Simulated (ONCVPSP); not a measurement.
# PBE ONCV dataset for Ru (Z = 44), non-relativistic all-electron reference.

| Property | Result |
| --- | --- |
| Element | ruthenium (Ru) |
| Generator | ONCVPSP 4.0.1 |
| Type | optimised norm-conserving Vanderbilt (ONCV) |
| Functional | PBE |
| Relativity | non-relativistic |
| Frozen core | [Ar] 3d10 4s2 |
| Valence charge | 14 |
| Reference configuration | 4p6 4d8 |
| Partial waves | s scattering state at 0.18 Ha: rc 2.05 bohr, ncon 3, nbas 7, qcut 2.9 1/bohr, 1 projector; 4p: rc 1.90 bohr, ncon 4, nbas 8, qcut 7.2 1/bohr, 2 projectors, debl 3.4 Ha; 4d: rc 1.60 bohr, ncon 3, nbas 6, qcut 5.1 1/bohr, 3 projectors, debl 3.3 Ha; f scattering state at 0.03 Ha: rc 1.80 bohr, ncon 5, nbas 8, qcut 5.8 1/bohr, 2 projectors, debl 3 Ha |
| Local potential | polynomial inside 1.60 bohr (lpopt 4, dvloc0 -1 Ha) |
| Core correction | polynomial model core, fcfact 0.65 |

In the s channel the program set the typed energies aside and used 0.050 Ha.

All-electron outer shells of the reference configuration (PBE, non-relativistic, ld1.x):

```csv
shell,level (eV),outermost node (bohr),outermost maximum (bohr)
4p,-42.32,0.49,0.99
4d,-3.19,0.48,1.23
```

Q: Estimate the cutoffs (Ha) at which the residual kinetic energy of the hardest occupied pseudo-wave falls to 1 and 0.1 mHa per electron.

A: 49 Ha and 81 Ha.

Q: Does the potential have ghost states?

A: Ghosts flagged at negative energy: s at -41.9 eV, d at -2125.4 eV; GHOST(+) flags only above 600 eV. A true bound ghost makes a file unfit for plane-wave use.

Q: Which valence shell sets the plane-wave cutoff?

A: 4d: 49 Ha for 1 mHa per electron, against 15 Ha for 4p.

Its largest configuration-test error is -28 meV (4p6 4d6). 1 of 4 tests not solved or not reliable.

Timing: the ONCVPSP run behind this took 8.9 s on one thread (processor not recorded).
